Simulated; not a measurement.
A set of 12 reactions (ligand exchange), with CCSD(T)/CBS values in kJ/mol:

| reaction | ΔE |
| --- | --- |
| `C[N](C)[SnH]([OH])[F]` + NH₃ → `[NH2][SnH]([OH])[F]` + `CNC` | -1.2 |
| `[SiH3][SiH]1[AlH][S]1` + `OB(S)S` → `[SiH3]OB(S)S` + `[AlH]1[SiH2][S]1` | -76.4 |
| `C[N](C)[Ga]([F])[SH]` + NH₃ → `C[N](C)[Ga]([NH2])[SH]` + H–F | 50.9 |
| `[F][AlH][GeH3]` + `O[AsH2]` → `O[AsH][GeH3]` + `[F][AlH2]` | -3.4 |
| `C[SiH](N)[GeH2][NH2]` + `FCS` → `[NH2][GeH2][S]CF` + `C[SiH2]N` | -46.6 |
| `OC[BH][AlH][SH]` + H–F → `[F][AlH][SH]` + `BCO` | -209.7 |
| `CC[SiH](N)[SiH3]` + `C[AsH]C` → `C[As](C)[SiH3]` + `CC[SiH2]N` | -30.9 |
| `O[Si](Cl)(Cl)Cl` + H–F → `O[Si](F)(Cl)Cl` + HCl | -49.6 |
| `NC([SiH3])[SiH2]Cl` + `C1NCS1` → `[SiH3]N1CSC1` + `NC[SiH2]Cl` | -51.9 |
| `N[SiH](O)CCl` + H₂S → `N[SiH](S)CCl` + H₂O | 39.5 |
| `[BH2][Sb]([CH3])[CH3]` + `C[SiH2]O` → `BO[SiH2]C` + `[CH3][SbH][CH3]` | -135.1 |
| `[I][SnH2][I]` + H–F → `[F][SnH2][I]` + HI | 66.1 |

Calculated with an electronic-structure code (gas phase, PBE0-D4/def2-TZVP geometries, no zero-point term in ΔE). CCSD(T)/CBS adds triple-zeta CCSD(T) − MP2 to the extrapolated MP2 energy (def2 sets, frozen cores). This one scheme is used for every species. DFT in def2-TZVPP. B3LYP here is the variant with VWN-RPA as its local correlation; programs differ in this. Elements past krypton have def2 core potentials. For As, Ga, Ge, I, Sb, Sn outer-core shells are correlated without core-valence functions, which leaves a few kJ/mol of doubt a bond. Scalar relativity is left out up to krypton. Each species was taken in one conformer, which may not be the lowest. Close contacts that the SMILES don't draw, and that count in the energies: B···O 1.69 Å in `OC[BH][AlH][SH]`; O···B 1.68 Å in `BCO`.

Task: Give the mean, mean absolute and largest difference (level minus CCSD(T)/CBS, kJ/mol) for: PBE-D4, PBE0-D4, B3LYP-D4, ωB97M-V, PBE, PBE0, CCSD/def2-TZVPP, CCSD(T)/def2-TZVPP, HF/def2-QZVPP, MP2/def2-QZVPP, SCS-MP2/def2-QZVPP, HF/CBS(def2), MP2/CBS(def2), CCSD/CBS(def2). (Best estimate.)

Result: The calculation gave: 
```
             level   mean  mean absolute  largest
            PBE-D4    5.4            9.6     25.3
           PBE0-D4    3.8            6.3     17.9
          B3LYP-D4   -2.1            5.4    -13.0
           ωB97M-V   -2.2            5.0    -13.6
               PBE    4.2            9.4     25.6
              PBE0    2.7            6.3     18.1
   CCSD/def2-TZVPP   -2.1            5.2    -11.3
CCSD(T)/def2-TZVPP   -0.8            3.0    -10.6
     HF/def2-QZVPP  -11.1           19.1    -40.3
    MP2/def2-QZVPP   -1.9            4.4      8.2
SCS-MP2/def2-QZVPP   -4.1            5.7    -12.9
      HF/CBS(def2)  -11.3           19.2    -40.7
     MP2/CBS(def2)   -1.3            5.6     13.5
    CCSD/CBS(def2)   -1.3            2.4     -6.2
```

The largest T1 diagnostic in the set is 0.015, for `[SiH3][SiH]1[AlH][S]1` (customary mark 0.02).

CCSD(T)/CBS is a level of theory with its own doubt, and the functionals carry their triple-zeta basis error, so these figures describe this set and don't rank the functionals.

Wall-clock times of runs on species here (2 to 16 atoms): PBE-D4/def2-TZVPP single point (44 runs), 0.2 to 8.5 s each on 2 to 4 threads, plus one NVIDIA H100 GPU for 5 of the runs; B3LYP-D4/def2-TZVPP single point (44 runs), 0.25 to 11 s each on 2 to 4 threads, plus one NVIDIA H100 GPU for 5 of the runs; B97M-V/def2-TZVPP single point (32 runs), 0.45 to 19 s each on 2 to 4 threads, plus one NVIDIA H100 GPU for one of the runs; wB97M-V/def2-TZVPP single point (44 runs), 0.55 to 22 s each on 2 to 4 threads, plus one NVIDIA H100 GPU for 5 of the runs; PBE0-D4/def2-TZVP relaxation (44 runs), 0.6 to 73 s each on 2 to 4 threads, plus one NVIDIA H100 GPU for 7 of the runs; PBE0-D4/def2-TZVP vibrational analysis (32 runs), 0.8 s to 3.4 min each on 2 to 4 threads, plus one NVIDIA H100 GPU for one of the runs. They ran on various AMD EPYC, Arm Neoverse and Intel Xeon processors (where recorded). Some hosts and some GPUs were shared with other jobs. The program was a development build.
